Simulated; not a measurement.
Start from `N[CH](F)[SnH3]` and change one atom or group to get `CC(N)F`.

PBE0-D4/def2-TZVP geometries, multiplicity 1. Each molecule was computed in one conformer, which needn't be the lowest.

Elements past krypton have def2 core potentials.

```tsv
property	`N[CH](F)[SnH3]`
HOMO energy (B3LYP/def2-TZVPP) / eV	-7.52
size of the dipole moment (ωB97M-V/def2-TZVPP) / D	1.17
HOMO energy (ωB97M-V/def2-TZVPP) / eV	-9.95
HOMO–LUMO gap (B3LYP/def2-TZVPP) / eV	7.45
size of the dipole moment (PBE/def2-TZVPP) / D	1.24
HOMO–LUMO gap (PBE0/def2-TZVPP) / eV	7.91
```

**Question.** Give the same properties after the change, and the shifts. (Estimate.)

**Answer.** The calculation gave: 
| property | `CC(N)F` | shift |
| --- | --- | --- |
| HOMO energy (B3LYP/def2-TZVPP) / eV | -7.58 | -0.06 |
| size of the dipole moment (ωB97M-V/def2-TZVPP) / D | 1.05 | -0.12 |
| HOMO energy (ωB97M-V/def2-TZVPP) / eV | -10.28 | -0.33 |
| HOMO–LUMO gap (B3LYP/def2-TZVPP) / eV | 8.39 | 0.94 |
| size of the dipole moment (PBE/def2-TZVPP) / D | 1.02 | -0.22 |
| HOMO–LUMO gap (PBE0/def2-TZVPP) / eV | 9.02 | 1.11 |

With PBE0 the HOMO falls by 0.11 eV and the LUMO rises by 1.01 eV, so the gap widens by about 1.12 eV. PBE moves the HOMO by 0.12 eV and ωB97M-V by -0.33 eV. Dipoles are sizes alone; their direction can turn.

B3LYP here is the variant with VWN-RPA as its local correlation; programs differ in this.

Positive LUMOs are unbound, so they and the gaps depend on the basis.

Wall times of runs on species here (10 atoms): PBE0-D4/def2-TZVPP single point (2 runs), 2.3 to 3.1 s each on 2 to 4 threads; wB97M-V/def2-TZVPP single point (2 runs), 8.5 to 11 s each on 2 to 4 threads; PBE0-D4/def2-TZVP relaxation (2 runs), 20 to 28 s each on 2 to 4 threads; PBE0-D4/def2-TZVP vibrational analysis, 1.9 min on 2 threads. The processor was Arm Neoverse V2. The hosts were shared with other jobs. The program was a development build.
